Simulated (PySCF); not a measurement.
The aim was a calculation of CH₃Li (SMILES [Li][CH3]), singlet, at a GFN2-xTB geometry (such geometries of metal compounds can be far from the true shape) with B3LYP/6-31+G*, IEF-PCM(water) (PySCF).

PySCF was given this input:
```python
from pyscf import gto, scf, dft, solvent

mol = gto.Mole()
mol.atom = '''
    Li   -1.062434   -0.645958   -0.918277
    C     0.254439    0.154699    0.219916
    H     0.806971   -0.571765    0.824206
    H    -0.165607    0.866160    0.937963
    H     1.019303    0.715288   -0.326831
'''
mol.basis = '6-31+g*'
mol.charge = 0
mol.spin = 0
mol.verbose = 4
mol.build()

mf = dft.RKS(mol)
mf.xc = 'b3lyp'
mf.PCM()
mf.kernel()
```

The log (banner, timings and long lists left out):

```
PySCF version 2.14.0

[INPUT] verbose = 4
[INPUT] num. atoms = 5
[INPUT] num. electrons = 12
[INPUT] charge = 0
[INPUT] spin (= nelec alpha-beta = 2S) = 0
[INPUT] symmetry False subgroup None
[INPUT] Mole.unit = angstrom
[INPUT] Symbol           X                Y                Z      unit          X                Y                Z       unit  Magmom
[INPUT]  1 Li    -1.062434000000  -0.645958000000  -0.918277000000 AA   -2.007709285426  -1.220683707972  -1.735292036487 Bohr   0.0
[INPUT]  2 C      0.254439000000   0.154699000000   0.219916000000 AA    0.480820025408   0.292338741744   0.415581010410 Bohr   0.0
[INPUT]  3 H      0.806971000000  -0.571765000000   0.824206000000 AA    1.524954180466  -1.080479257612   1.557523610223 Bohr   0.0
[INPUT]  4 H     -0.165607000000   0.866160000000   0.937963000000 AA   -0.312951874311   1.636805180053   1.772493184975 Bohr   0.0
[INPUT]  5 H      1.019303000000   0.715288000000  -0.326831000000 AA    1.926203507948   1.351698420188  -0.617621079018 Bohr   0.0

nuclear repulsion = 16.4487847786973
number of shells = 22
number of NR pGTOs = 74
number of NR cGTOs = 42
basis = 6-31+g*
ecp = {}

******** <class 'pyscf.dft.rks.RKS'> ********
method = RKS
initial guess = minao
damping factor = 0
level_shift factor = 0
DIIS = <class 'pyscf.scf.diis.CDIIS'>
diis_start_cycle = 1
diis_space = 8
diis_damp = 0
SCF conv_tol = 1e-09
SCF conv_tol_grad = None
SCF max_cycles = 50
direct_scf = True
direct_scf_tol = 1e-13
XC library pyscf.dft.libxc version 7.1.2
    S. Lehtola, C. Steigemann, M. J. T. Oliveira, and M. A. L. Marques,  SoftwareX 7, 1–5 (2018)
XC functionals = b3lyp
    P. J. Stephens, F. J. Devlin, C. F. Chabalowski, and M. J. Frisch,  J. Phys. Chem. 98, 11623 (1994)
radial grids:
    Treutler-Ahlrichs [JCP 102, 346 (1995); DOI:10.1063/1.469408] (M4) radial grids

becke partition: Becke, JCP 88, 2547 (1988); DOI:10.1063/1.454033
pruning grids: <function nwchem_prune>
grids dens level: 3
symmetrized grids: False
atomic radii adjust function: <function treutler_atomic_radii_adjust>
small_rho_cutoff = 0
Set gradient conv threshold to 3.16228e-05
Initial guess from minao.
tot grids = 57264
init E= -47.2439057712778
  HOMO = -0.316126147835125  LUMO = -0.0828242166232172  gap/eV = 6.34847
cycle= 1 E= -47.3049050678879  delta_E= -0.061  |g|= 0.57  |ddm|= 1.76
  HOMO = -0.0609783967716568  LUMO = -0.018995687861572  gap/eV = 1.14241
cycle= 2 E= -46.9353372773973  delta_E= 0.37  |g|= 1.06  |ddm|= 1.57
  HOMO = -0.210590009924417  LUMO = -0.0494933806495306  gap/eV = 4.38366
cycle= 3 E= -47.3997013668749  delta_E= -0.464  |g|= 0.0927  |ddm|= 1.25
  HOMO = -0.176866403222125  LUMO = -0.045086183418753  gap/eV = 3.58592
cycle= 4 E= -47.4032769452537  delta_E= -0.00358  |g|= 0.00542  |ddm|= 0.182
  HOMO = -0.178451773959084  LUMO = -0.0450303174909288  gap/eV = 3.63058
cycle= 5 E= -47.4032871453409  delta_E= -1.02e-05  |g|= 0.00188  |ddm|= 0.0193
  HOMO = -0.178864503503227  LUMO = -0.0451901173255513  gap/eV = 3.63747
cycle= 6 E= -47.4032880739068  delta_E= -9.29e-07  |g|= 0.000325  |ddm|= 0.00626
  HOMO = -0.178929568780554  LUMO = -0.0451942200261475  gap/eV = 3.63912
cycle= 7 E= -47.4032881050896  delta_E= -3.12e-08  |g|= 6.4e-05  |ddm|= 0.00154
  HOMO = -0.178946358460192  LUMO = -0.0451969787326663  gap/eV = 3.63951
cycle= 8 E= -47.4032881063441  delta_E= -1.25e-09  |g|= 2.15e-06  |ddm|= 0.00021
  HOMO = -0.178947108805892  LUMO = -0.0451976082451084  gap/eV = 3.63951
cycle= 9 E= -47.4032881063461  delta_E= -2e-12  |g|= 8.75e-08  |ddm|= 1.03e-05
  HOMO = -0.178947109516684  LUMO = -0.0451976617770331  gap/eV = 3.63951
Extra cycle  E= -47.4032881063463  delta_E= -1.28e-13  |g|= 9.21e-08  |ddm|= 5.01e-07
converged SCF energy = -47.4032881063463
```

**Question.** Find the mistake and give the fix.

**Answer.** mf.PCM() returns a new object, which wasn't kept. The run ends without an error, but with the wrong result: -47.40329 Eh against -47.42055 Eh for the correct input (10.83 kcal/mol). Mend: mf = mf.PCM().
```diff
 mf.xc = 'b3lyp'
-mf.PCM()
+mf = mf.PCM()
+mf.with_solvent.method = 'IEF-PCM'
+mf.with_solvent.eps = 78.3553
 mf.kernel()
```
